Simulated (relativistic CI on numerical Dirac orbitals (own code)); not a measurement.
# Electric-dipole transitions in Rn X

Calculated at this level of theory: Dirac-Coulomb-Breit CI, orbitals from a KLI potential per configuration, model QED, unscaled Slater integrals (own radial code, finite nucleus).

Configuration list (outside the closed core [Kr] 4d10 4f14): 5s2.5p6.5d9, 5s2.5p6.5d8.6s, 5s2.5p6.5d8.5f, 5s2.5p5.5d10, 5s2.5p6.5d8.6p, 5s2.5p6.5d8.5g, 5s2.5p6.5d7.6s.6p, 5s2.5p6.5d7.5f.6s, 5s2.5p6.5d8.6d, 5s.5p6.5d10, 5s2.5p5.5d9.5f, 5s2.5p6.5d8.7s, 5s2.5p6.5d8.7p, 5s2.5p6.5d8.6f, 5s2.5p6.5d7.6s2, 5s2.5p6.5d6.5f.6s2, 5s2.5p6.5d6.6s2.6p, 5s2.5p6.5d6.5g.6s2, 5s2.5p6.5d6.6s2.6d. Double excitations out of closed p, d and f shells are left out; levels of such configurations are missing from the list, as are those of other unlisted configurations, and high levels can miss mixing partners.

| λ vac (nm) | Lower | Upper | A (s⁻¹) | log gf | S velocity/length |
| --- | --- | --- | --- | --- | --- |
| 13.113 | 5s2.5p6.5d9 2D_5/2 [1] | 5s2.5p6.5d8.5f 2F°_7/2 [196] | 1.48e+12 | 1.48 | 0.67 |
| 13.207 | 5s2.5p6.5d9 2D_5/2 [1] | 5s2.5p6.5d8.5f 2D°_5/2 [191] | 1.45e+12 | 1.36 | 0.59 |
| 14.529 | 5s2.5p6.5d9 2D_3/2 [2] | 5s2.5p6.5d8.5f 2P°_1/2 [162] | 6.01e+11 | 0.58 | 0.54 |
| 19.281 | 5s2.5p6.5d9 2D_5/2 [1] | 5s2.5p6.5d8.6p 2D°_5/2 [35] | 3.30e+10 | 0.04 | 0.79 |
| 19.352 | 5s2.5p6.5d9 2D_5/2 [1] | 5s2.5p6.5d8.6p 2F°_7/2 [34] | 3.54e+10 | 0.20 | 0.74 |
| 38.795 | 5s2.5p6.5d8.6p 4G°_7/2 [24] | 5s2.5p6.5d8.6d 4H_9/2 [173] | 2.83e+10 | 0.80 | 0.94 |
| 39.043 | 5s2.5p6.5d8.6p 2H°_9/2 [29] | 5s2.5p6.5d8.6d 2I_11/2 [195] | 3.18e+10 | 0.94 | 0.95 |
| 39.188 | 5s2.5p6.5d8.6p 2G°_9/2 [20] | 5s2.5p6.5d8.6d 2H_11/2 [144] | 2.90e+10 | 0.90 | 0.94 |
| 48.780 | 5s2.5p6.5d8.6p 4G°_11/2 [32] | 5s2.5p6.5d8.6d 4H_13/2 [151] | 2.33e+10 | 1.07 | 0.94 |
| 48.875 | 5s2.5p6.5d8.6p 4G°_9/2 [42] | 5s2.5p6.5d8.6d 4H_11/2 [180] | 2.30e+10 | 0.99 | 0.94 |
| 49.127 | 5s2.5p6.5d8.6p 2F°_7/2 [38] | 5s2.5p6.5d8.6d 2G_9/2 [166] | 1.91e+10 | 0.84 | 0.94 |
| 50.070 | 5s2.5p6.5d8.6s 4F_9/2 [3] | 5s2.5p6.5d8.6p 4F°_9/2 [33] | 6.14e+09 | 0.36 | 0.53 |
| 50.709 | 5s2.5p6.5d8.6s 2D_5/2 [5] | 5s2.5p6.5d8.6p 2F°_7/2 [38] | 7.57e+09 | 0.37 | 0.48 |
| 51.685 | 5s2.5p6.5d8.6s 4F_9/2 [3] | 5s2.5p6.5d8.6p 4G°_11/2 [32] | 9.42e+09 | 0.66 | 0.47 |
| 51.735 | 5s2.5p6.5d8.6s 2F_7/2 [4] | 5s2.5p6.5d8.6p 2D°_5/2 [35] | 8.22e+09 | 0.30 | 0.55 |
| 52.158 | 5s2.5p6.5d8.6s 2F_5/2 [11] | 5s2.5p6.5d8.6p 4D°_7/2 [49] | 7.69e+09 | 0.40 | 0.48 |
| 52.250 | 5s2.5p6.5d8.6s 2F_7/2 [4] | 5s2.5p6.5d8.6p 2F°_7/2 [34] | 4.99e+09 | 0.21 | 0.49 |
| 52.437 | 5s2.5p6.5d8.6s 4F_7/2 [8] | 5s2.5p6.5d8.6p 4G°_9/2 [42] | 8.56e+09 | 0.55 | 0.47 |
| 53.352 | 5s2.5p6.5d8.6s 2G_9/2 [13] | 5s2.5p6.5d8.6p 2H°_11/2 [51] | 8.58e+09 | 0.64 | 0.46 |
| 76.446 | 5s2.5p6.5d8.6s 4F_9/2 [3] | 5s2.5p6.5d8.6p 4D°_7/2 [19] | 2.57e+09 | 0.26 | 0.39 |

Terms are leading LS components. Brackets give the number of a level in order of energy, since labels repeat. The list gives strong lines, with weight on those to low levels, among the lowest 200 of 2384 levels, so that lines to higher ones, which can be the strongest, are missing. Levels whose partners in the same complex of configurations lie outside the list can be far off, and so can their lines. Rates are taken at the computed energies, electric ones in the length gauge. A velocity-to-length ratio far from 1 marks an uncertain rate.

At this charge transitions that keep the count of f electrons are usually good to a few per cent. Terms inside the open d or f shell come out 10 to 20 % too wide with unscaled integrals. Levels and lines within the n = 5 or 6 shells can be off by up to 10 % or somewhat more, and those that change n by about 2 %, since core polarisation is missing. Levels that differ in their count of f electrons can be misplaced by several ten thousand cm⁻¹, since the correlation energy of f electrons is missing or only estimated; rates across such gaps can be off by orders of magnitude.

LS names give the leading component of a level, which can be under half, so a name can repeat, a term be missing and a line seem to break the LS rules.

Timing: the calculation behind this took 3.9 s of wall time on one thread of Arm Neoverse N1. The host was shared, so the time is rough.
